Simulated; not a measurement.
`[SeH]C1CO1` + `BCCl` → `B[SeH]` + `ClCC1CO1` at 298.15 K and 1 bar (formal exchange of groups at the Se–C bond).

Calculated with an electronic-structure code (gas phase, PBE0-D4/def2-TZVP geometries, no zero-point term in ΔE). CCSD(T)/CBS adds triple-zeta CCSD(T) − MP2 to the extrapolated MP2 energy (def2 sets, frozen cores). For Se outer-core shells are correlated without core-valence functions, which leaves a few kJ/mol of doubt a bond. Scalar relativity is left out up to krypton. Each species was taken in one conformer, which may not be the lowest.

```
     species  CCSD(T)/CBS energy (Eh)  H − E (kJ/mol)  S (J/(mol·K))
`[SeH]C1CO1`              -2554.32468           161.1          306.8
      `BCCl`               -525.00385           139.3          279.7
    `B[SeH]`              -2427.30556            87.1          258.2
  `ClCC1CO1`               -652.06885           219.7          311.7
```

H − E and S are ideal-gas, rigid-rotor, harmonic terms from PBE0-D4/def2-TZVP, for one conformer and one mirror image of each species. 1 Eh = 2625.50 kJ/mol, R = 8.31446 J/(mol·K).

Task: By hand: ΔE, ΔH, ΔS and ΔG.

Result: ΔE = (-2427.30556) + (-652.06885) − (-2554.32468) − (-525.00385) = -0.04588 Eh = -120.5 kJ/mol. Δ(H − E) = 87.1 + 219.7 − 161.1 − 139.3 = 6.4, so ΔH = -114.1 kJ/mol. ΔS = 258.2 + 311.7 − 306.8 − 279.7 = -16.6 J/(mol·K). ΔG = -114.1 − 298.15 × (-16.6)/1000 = -109.2 kJ/mol.

Task: By hand: the equilibrium constant, and the temperature at which ΔG would vanish if ΔH and ΔS stayed fixed.

Result: log₁₀ K = −ΔG/(RT ln 10) = 19.1. ΔG = 0 at ΔH/ΔS = 6873 K, far beyond where these terms or the molecules hold.

ΔH outweighs TΔS. A doubt of 5 kJ/mol in ΔE shifts log₁₀ K by 0.9 here. Other conformers and mirror images would add mixing entropy, several J/(mol·K) or more a flexible species. These are equilibria of isolated gas molecules and say nothing of rates. Largest T1 diagnostic: 0.013 (customary marks: 0.02 for closed shells, 0.045 for open ones).

Wall-clock times of runs on species here (5 to 10 atoms): PBE0-D4/def2-TZVP relaxation (4 runs), 9.5 to 22 s each; PBE0-D4/def2-TZVP vibrational analysis (4 runs), 31 s to 2 min each. They ran on 2 to 4 threads of AMD EPYC 9R45 or Arm Neoverse V1 (where recorded). Some hosts were shared, and the program was a development build.
